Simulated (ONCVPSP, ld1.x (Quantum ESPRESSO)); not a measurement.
**Pseudopotentials across the periodic table**

Generated with ld1.x 7.5 (TM, RRKJ, ultrasoft, PAW), atompaw 4.2 or ONCVPSP 4.0.1. The cutoff is in Ry: for ld1.x and atompaw files where the sum of valence levels is converged to 10 mRy in a Bessel basis, for ONCV files where the hardest occupied wave has 1 mHa per electron of residual kinetic energy. The error is the largest all-electron minus pseudo excitation energy over each file’s own four to seven test configurations (ionisations up to +4, promotions, holes and added fractions of an electron), all of which were solved. The labels leave out finer settings (local radius, basis sizes, second energies), which also bear on the numbers. Spin-polarised tests are not counted. The rows are a selection from randomly drawn settings: files with unsolved tests, undetermined cutoffs or missed reference levels are left out.

A true bound ghost makes a file unfit for plane-wave use even where its test errors are small: the radial tests pick states by their node count and pass the ghost by.

| element | potential | cutoff (Ry) | largest error (meV) | bound ghosts |
| --- | --- | --- | --- | --- |
| Be | ONCV, PBE, scalar-relativistic, rc 0.75/0.65/0.75 (spd), local smoothed, core correction no, reference 1s2 2s1, qcut 18.3/10.2/14.4, projectors 2/2/1 | 217 | +1.3 | none |
| Rh | ONCV, PBE, fully relativistic, rc 2.40/2.50/1.40 (spd), local smoothed, core correction yes, reference 4d8 5s1, qcut 2.5/2.7/7.7, projectors 2/2/2 | 52 | -288 | s |
| Ba | ONCV, PBE, scalar-relativistic, rc 2.95/2.60/4.00 (spd), local smoothed, core correction yes, reference 5s2 5p6 5d0.5 6s1.5, qcut 3.7/4.8/3.6, projectors 3/2/2 | 10 | -6.7 | none |
| Pt | TM semilocal, PBE, scalar-relativistic, rc 2.35/1.20/1.20/2.40 (spdf), local p, core correction yes, reference 5p6 5d8 6s0 6p0 | 120 | -180 | none |
| Bk | ONCV, PBE, scalar-relativistic, rc 3.20/2.15/3.40/1.10 (spdf), local smoothed, core correction yes, reference 5f9 6p6 7s1, qcut 1.9/5.9/2.4/10.5, projectors 2/2/2/2 | 166 | -217 | s, d |
| No | ONCV, PBE, scalar-relativistic, rc 1.70/2.35/2.00/0.95 (spdf), local smoothed, core correction yes, reference 5f14 6s2 6p6 7s0.5, qcut 5.8/5.7/4.3/13.5, projectors 2/2/2/1 | 182 | +9.7 | s, p |
| Lr | ONCV, PBE, scalar-relativistic, rc 2.25/2.80/4.00/0.90 (spdf), local smoothed, core correction yes, reference 5f14 6s2 6p6 6d1 7s1 7p1, qcut 7.1/4.2/4/10.6, projectors 2/2/1/1 | 486 | +64 | s, p, d |

Task: Fill in the row for Br: ONCV, Wu-Cohen, scalar-relativistic, rc 1.10/1.50/1.10 (spd), local s, core correction no, reference 3d10 4s1.75 4p5.25, qcut 6.5/5/15.8, projectors 0/2/1.

Result: cutoff 195 Ry, largest error -1.7 meV, bound ghosts: none.

Task: Fill in the row for Fe: ONCV, PBE, fully relativistic, rc 1.15/1.20/0.95 (spd), local smoothed, core correction no, reference 3s2 3p6 3d6 4s2, qcut 12.4/10.8/13.7, projectors 2/2/2.

Result: cutoff 158 Ry, largest error +2.1 meV, bound ghosts: none.

Task: Fill in the row for Au: ONCV, LDA (Perdew-Wang 92), scalar-relativistic, rc 1.40/1.80/1.30 (spd), local d, core correction yes, reference 5s2 5p6 5d10 6s0.75, qcut 6.8/7.2/7.9, projectors 2/3/0.

Result: cutoff 40 Ry, largest error -9.3 meV, bound ghosts: none.

Time and hardware: 10 timed runs behind this needed 2.6 to 6.1 s of wall time each (median 4.9 s), on one thread (processor not recorded).
